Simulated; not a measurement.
Values are calculated unless marked as measured or tabulated.
Isoelectronic series with 14 electrons, each ion in its NIST ground configuration. Code: a radial shooting solver on a logarithmic mesh with Libxc functionals. Model: Dirac Kohn-Sham, LDA (Slater exchange, Perdew-Wang correlation), spin-unpolarised, spherical densities, finite nucleus; open shells are shared between the two j in proportion to 2j + 1; Fermi nuclear charge, rms radius of each element as measured or else 0.836 A^(1/3) + 0.57 fm. Total energies (hartree) and orbital eigenvalues (eV):

| ion | configuration | E (hartree) | 3p3/2 | 3p1/2 | 3s1/2 |
|---|---|---|---|---|---|
| Si | [Ne] 3s2 3p2 | -288.82177 | -4.1518 | -4.1845 | -10.8787 |
| Ti8+ | [Ne] 3s2 3p2 | -828.82391 | -178.4128 | -179.3837 | -204.1314 |
| Zn16+ | [Ne] 3s2 3p2 | -1662.25611 | -552.0877 | -557.1611 | -600.1309 |
| Sr24+ | [Ne] 3s2 3p2 | -2797.03026 | -1122.067 | -1138.235 | -1200.086 |
| Pd32+ | [Ne] 3s2 3p2 | -4244.82388 | -1889.673 | -1929.625 | -2011.346 |
| Xe40+ | [Ne] 3s2 3p2 | -6021.52905 | -2857.342 | -2941.797 | -3044.721 |
| Sm48+ | [Ne] 3s2 3p2 | -8148.2710 | -4028.331 | -4189.073 | -4314.921 |
| Yb56+ | [Ne] 3s2 3p2 | -10653.0399 | -5406.675 | -5690.690 | -5841.622 |
| Pt64+ | [Ne] 3s2 3p2 | -13573.1919 | -6997.201 | -7472.506 | -7651.168 |
| Rn72+ | [Ne] 3s2 3p2 | -16958.7782 | -8805.563 | -9569.784 | -9778.966 |
| Pu80+ | [Ne] 3s2 3p2 | -20879.4360 | -10838.25 | -12031.86 | -12273.95 |
| No88+ | [Ne] 3s2 3p2 | -25435.8813 | -13102.59 | -14930.52 | -15206.02 |
| Ds96+ | [Ne] 3s2 3p2 | -30772.0489 | -15606.81 | -18375.21 | -18674.09 |

Run times: 13 timed runs behind this needed 0.08 to 0.09 s of wall time each (median 0.08 s), on one thread (processor not recorded).
